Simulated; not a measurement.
Reaction (formal exchange of groups at the Si–Al bond): `[CH3][AlH][SiH2]S` + `CCCl` → `CC[SiH2]S` + `[CH3][AlH][Cl]`

Calculated with an electronic-structure code (gas phase, PBE0-D4/def2-TZVP geometries, no zero-point term in ΔE). CCSD(T)/CBS adds triple-zeta CCSD(T) − MP2 to the extrapolated MP2 energy (def2 sets, frozen cores). DFT in def2-TZVPP. B3LYP here is the variant with VWN-RPA as its local correlation; programs differ in this. One conformer a species, not always the lowest.

`[CH3][AlH][SiH2]S`:

```xyz
11

C     0.665    1.729    1.473
Al   -0.518    0.867    0.183
Si    0.048   -1.330   -0.775
S    -1.536   -1.878   -2.122
H     1.582    1.170    1.671
H     0.946    2.730    1.127
H     0.144    1.870    2.427
H    -1.870    1.580   -0.259
H     0.203   -2.377    0.279
H     1.350   -1.302   -1.506
H    -1.014   -3.058   -2.498
```

`CCCl`:

Z-matrix (Å, degrees):
```
C
C 1 1.507
H 1 1.091 2 111.0
H 1 1.094 2 109.6 3 119.7
H 1 1.091 2 111.0 3 -120.6
Cl 2 1.788 1 111.4 3 60.3
H 2 1.089 1 111.9 3 179.1
H 2 1.089 1 111.9 3 -58.5
```

`CC[SiH2]S`:

Z-matrix (Å, degrees):
```
C
C 1 1.527
H 1 1.093 2 111.4
H 1 1.093 2 111.5 3 120.0
H 1 1.093 2 111.4 3 -120.0
Si 2 1.871 1 112.8 3 -60.7
H 2 1.095 1 111.0 3 60.6
H 2 1.096 1 110.5 3 178.1
S 6 2.143 2 113.0 1 178.5
H 6 1.489 2 109.5 1 -58.0
H 6 1.486 2 111.0 1 62.3
H 9 1.344 6 94.7 2 64.1
```

`[CH3][AlH][Cl]`:

```xyz
7

C     0.896    0.270   -0.070
Al   -0.913   -0.417    0.037
Cl   -2.479    0.879    0.580
H     1.556   -0.279    0.609
H     0.957    1.331    0.179
H     1.303    0.131   -1.077
H    -1.321   -1.914   -0.257
```

CCSD(T)/CBS gives -222.5 kJ/mol.

(1) Another level gave -216.1 kJ/mol. Which?
A. PBE0/def2-TZVPP
B. MP2/def2-TZVPP
C. B3LYP/def2-TZVPP
D. SCS-MP2/def2-TZVPP

Largest T1 diagnostic among the species: 0.011.

Answers

(1) C. B3LYP -216.1, MP2/def2-TZVPP -234.0, SCS-MP2/def2-TZVPP -228.4, PBE0 -209.4 kJ/mol.

From PBE to PBE0 (25 % exact exchange), in def2-TZVPP and without D4, ΔE moves by −8.5 kJ/mol.

CCSD(T)/CBS has its own doubt, a few kJ/mol and more with outer-core shells, so smaller differences from it don't rank the levels.

Wall-clock times of runs on species here (7 to 12 atoms): PBE0-D4/def2-TZVPP single point (4 runs), 2 to 3.2 s each; PBE0-D4/def2-TZVP relaxation (4 runs), 8 to 85 s each; CCSD(T)/def2-TZVPP single point (4 runs), 16 to 89 s each; PBE0-D4/def2-TZVP vibrational analysis (3 runs), 58 s to 2.6 min each. They ran on 2 to 4 threads of Arm Neoverse V1 or Intel Xeon Platinum 8259CL (where recorded). Some hosts were shared, so the times are rough. The program was a development build.
